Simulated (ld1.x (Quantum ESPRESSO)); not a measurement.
## polonium TM: all-electron and pseudo phase curves

```
Element                 : polonium (Po)
Generator               : ld1.x (Quantum ESPRESSO) 7.5
Type                    : norm-conserving Troullier–Martins (Kleinman–Bylander form)
Functional              : PBE
Relativity              : scalar-relativistic
Frozen core             : [Xe] 4f14
Valence charge          : 16
Reference configuration : 5d10 6s2 6p4
Partial waves           : 6p (bound): rc 1.80 bohr; 5d (bound): rc 1.10 bohr; 6s (bound): rc 1.45 bohr
Local potential         : the s channel
Core correction         : none
```

The phase is arctan(r·u′/u) with u = r·R(r), unwrapped; energies in Ry, scanned from -4 to 5 Ry. A pole is an energy at which the radial function vanishes at the test radius. The pseudo phase is shifted by a multiple of π to meet the all-electron one at the reference energy, and phase errors are pseudo minus all-electron; the curves can meet again beyond the range given. Levels narrower than the energy grid can be missing from the lists of poles.

| channel | radius (bohr) | reference energy (Ry) | poles, all-electron | poles, pseudo | unbroken range about the reference energy with phases within 0.05 rad | phase error 1 Ry above the reference energy (rad) |
| --- | --- | --- | --- | --- | --- | --- |
| s | 1.94 | -1.24 | 3.17 | 1.28 | below 0.4 | -0.023 |
| p | 1.94 | -0.41 | none | none | the whole range | -0.026 |
| d | 1.94 | -2.44 | -1.81 | -1.80 | below 1.6 | +0.005 |

Phases in the d channel:

```tsv
E (Ry)	all-electron	pseudo
-4.00	1.173	1.179
-3.76	1.120	1.126
-3.52	1.036	1.044
-3.28	0.882	0.892
-3.04	0.536	0.550
-2.80	-0.275	-0.264
-2.56	-1.028	-1.027
-2.32	-1.339	-1.339
-2.08	-1.482	-1.481
-1.84	-1.564	-1.561
-1.60	-1.617	-1.613
-1.36	-1.657	-1.651
-1.12	-1.688	-1.681
-0.88	-1.714	-1.706
-0.64	-1.737	-1.727
-0.40	-1.758	-1.746
-0.16	-1.778	-1.765
0.08	-1.798	-1.782
0.32	-1.819	-1.800
0.56	-1.840	-1.817
0.80	-1.863	-1.836
1.04	-1.887	-1.855
1.28	-1.914	-1.875
1.52	-1.945	-1.898
1.76	-1.980	-1.922
2.00	-2.021	-1.950
2.24	-2.070	-1.981
2.48	-2.130	-2.016
2.72	-2.205	-2.058
2.96	-2.300	-2.107
3.20	-2.422	-2.165
3.44	-2.582	-2.236
3.68	-2.787	-2.324
3.92	-3.036	-2.434
4.16	-3.308	-2.571
4.40	-3.567	-2.741
4.64	-3.786	-2.943
4.88	-3.958	-3.169
```

Run time: the calculation behind this took 1.4 s (wall time) on one thread (processor not recorded).
